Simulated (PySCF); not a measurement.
C4H11NSi.
Numbering: `[CH3:1][N:2]([SiH3:3])[CH:4]1[CH2:5][CH2:6]1`

NICS = −σ at a ghost point: NICS(0) at the centroid of the ring atoms, NICS(1) 1 Å to either side along the normal of their mean plane, zz for the tensor component along that normal. Level: GIAO HF/pcSseg-1 (PySCF, non-relativistic, gas phase) on the PBE0-D3(BJ)/def2-SVP geometry, one conformer.

Ring bond lengths (Å): C4–C5 1.503, C5–C6 1.500, C6–C4 1.499.

Q: Give the NICS values of each ring in ppm.

A: 
| ring | type | NICS(0) | NICS(1), two faces | NICS(1)zz, two faces | rms pucker (Å) | centre to ring atoms, mean (Å) |
| --- | --- | --- | --- | --- | --- | --- |
| C4–C5–C6 | 3-membered carbocycle; formal bonds all single | -42.1 | -8.5 / -9.9 | -18.8 / -25.1 | 0.00 | 0.87 |

Q: What can be read from them?

A: 
- C4–C5–C6: mean NICS(1)zz -21.9 ppm, shielded. C4, C5, C6 have four or more neighbours, so the value isn't read as a sign of a π ring current. The two faces differ by 6.3 ppm, so no symmetry operation interchanges them. NICS(0) lies 33 ppm below the mean NICS(1).

Q: What field does 11.7 T along the ring normal induce along that normal at the second NICS(1) probe listed for ring C4–C5–C6, 1 Å off the ring?

A: NICSzz × B0 = -25.1 ppm × 11.7 T = -294 μT, against the applied field.

Q: Give the inner angles of the rings.

A: 
- C4–C5–C6: C4 60.0°, C5 59.9°, C6 60.2°; sum 180.0° against 180° for a flat convex ring.

Q: What are the shieldings of the ring atoms and their hydrogens in the same run (means over atoms taken as equivalent)?

A: 
```
       atoms                   environment  σ isotropic (ppm)  principal values of the symmetric part, first atom (ppm)
          C4  sp3 carbon bound to nitrogen              165.5                                       133.5, 140.4, 222.7
     C5 (×2)    three-membered-ring carbon              184.2                                       150.2, 180.6, 224.0
     H on C4              methine hydrogen              30.21                                          23.0, 28.3, 39.3
H on C5 (×2)            methylene hydrogen              31.27                                          26.2, 28.2, 39.8
H on C5 (×2)            methylene hydrogen              31.26                                          25.5, 26.2, 42.4
```

Q: How do the values depend on the level or the medium?

A: 
```json
{"level": "HF/pcSseg-1, gas", "NICS(0), C4–C5–C6": "-42.1", "mean NICS(1)zz, C4–C5–C6": "-21.9"}
{"level": "PBE0/pcSseg-1, gas", "NICS(0), C4–C5–C6": "-42.4", "mean NICS(1)zz, C4–C5–C6": "-21.1"}
```

The geometry is the same throughout.

The values belong to the conformer `[CH3:1][N:2]([SiH3:3])[CH:4]1[CH2:5][CH2:6]1`: C1–N2–C4–C5 -74°.

Wall time of the runs with 17 atoms in the input: HF/pcSseg-1 NMR shielding, 7.1 s; PBE0/pcSseg-1 NMR shielding, 17 s. They ran on one thread (processor not recorded). This isn't a like-for-like benchmark.
